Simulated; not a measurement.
Values are calculated unless marked as measured or tabulated.
The mendelevium ion Md54+, configuration [Kr] 4d10 4f1. Code: a radial shooting solver on a logarithmic mesh with Libxc functionals. Model: non-relativistic Kohn-Sham, LDA (Slater exchange, Perdew-Wang correlation), spin-unpolarised, spherical densities, point nucleus; relativity is left out, which matters for an element this heavy.

Normalised radial functions P(r) = r R(r), r in bohr:

```
   r/bohr * 4d, o 4f (the largest magnitude, 2.1, reaches the edge; | marks zero, & curves that meet)
 0.001298                             &
  0.00165                             &
 0.002097                             &
 0.002666                             &
 0.003362                             &
 0.004274                             &
 0.005434                             &
 0.006908                             &
 0.008781                             &
  0.01116                             o*
  0.01419                             o*
  0.01804                             o *
  0.02293                             o  *
  0.02916                             o    *
  0.03706                             |o      *
  0.04712                             | o         *
   0.0599                             |  o           *
  0.07614                             |     o           *
   0.0968                             |          o    *
   0.1231                             |        *       o
   0.1552                         *   |                      o
   0.1973           *                 |                          o
   0.2508  *                          |                          o
   0.3188   *                         |                    o
   0.4053            *                |            o
   0.5152                      *      |     o
    0.655                           * | o
   0.8327                             &
```

4d: eigenvalue -3402.2 eV, 1 radial node at r = 0.146 bohr, <r> = 0.284 bohr, 90 % of the charge inside 0.413 bohr. 4f: eigenvalue -3070.0 eV, 0 radial nodes, <r> = 0.256 bohr, 90 % of the charge inside 0.379 bohr.

The run behind this needed 0.07 s of wall time on one thread (processor not recorded).
